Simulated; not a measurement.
The numbers below are computed, except where a source is named.
All-electron atom: neutral livermorium in [Rn] 5f14 6d10 7s2 7p4 (a chosen configuration; the ground configuration is not known). Code: a radial shooting solver on a logarithmic mesh with Libxc functionals. Model: scalar-relativistic Kohn-Sham, exchange-only r2SCAN, spin-polarised, spherical densities, finite nucleus; open shells are filled with parallel spins first (spin-orbit coupling, left out, can overturn this in heavy ions); meta-GGA in the generalised Kohn-Sham scheme; Fermi nuclear charge, rms radius 6.12 fm (estimated from 0.836 A^(1/3) + 0.57 fm).

X-ray form factor f0, the Fourier transform of the density (f0(0) = 116):

| sin(theta)/lambda (1/angstrom) | f0 (electrons) |
|---|---|
| 0.05 | 114.280 |
| 0.1 | 109.982 |
| 0.15 | 104.611 |
| 0.2 | 99.086 |
| 0.25 | 93.737 |
| 0.3 | 88.663 |
| 0.4 | 79.480 |
| 0.5 | 71.636 |
| 0.6 | 64.998 |
| 0.8 | 54.487 |
| 1 | 46.594 |
| 1.25 | 39.321 |
| 1.5 | 34.024 |
| 2 | 26.288 |

Timing: the run behind this needed 0.35 s on one thread (processor not recorded).
